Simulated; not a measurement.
The nobelium ion No19+, configuration [Hg] 5f3. Calculated with a radial shooting solver on a logarithmic mesh with Libxc functionals: scalar-relativistic Kohn-Sham, LDA (Slater exchange, VWN5 correlation), spin-polarised, spherical densities, finite nucleus; open shells are filled with parallel spins first (spin-orbit coupling, left out, can overturn this in heavy ions); Fermi nuclear charge, rms radius 5.9 fm (estimated from 0.836 A^(1/3) + 0.57 fm).

Unscreened Slater integrals over Kohn-Sham orbitals (cm^-1). They are taken over the spin-up orbitals.

integral,value
"F0(5f,5f)",255960
"F2(5f,5f)",133510
"F4(5f,5f)",90462
"F6(5f,5f)",67841
"F0(5f,6s)",217210
"G3(5f,6s)",53655
"F0(5f,5d)",272000
"F2(5f,5d)",140690
"F4(5f,5d)",95195
"G1(5f,5d)",174600
"G3(5f,5d)",111000
"G5(5f,5d)",80578
"F0(5f,5p)",283390
"F2(5f,5p)",141910
"G2(5f,5p)",129000
"G4(5f,5p)",89259
"F0(6s,6s)",196730
"F0(6s,5d)",225460
"G2(6s,5d)",40017
"F0(6s,5p)",230960
"G1(6s,5p)",24857
"F0(5d,5d)",292410
"F2(5d,5d)",155330
"F4(5d,5d)",106970
"F0(5d,5p)",307220
"F2(5d,5p)",162050
"G1(5d,5p)",203730
"G3(5d,5p)",129430
"F0(5p,5p)",325430
"F2(5p,5p)",175180

Derived for the open shells (J is the average intra-shell exchange parameter used in DFT+U). 5f: F4/F2 = 0.678, F6/F2 = 0.508, J = (286 F2 + 195 F4 + 250 F6)/6435 = 11310 cm^-1.

The calculation behind this took 0.3 s on one thread (processor not recorded).
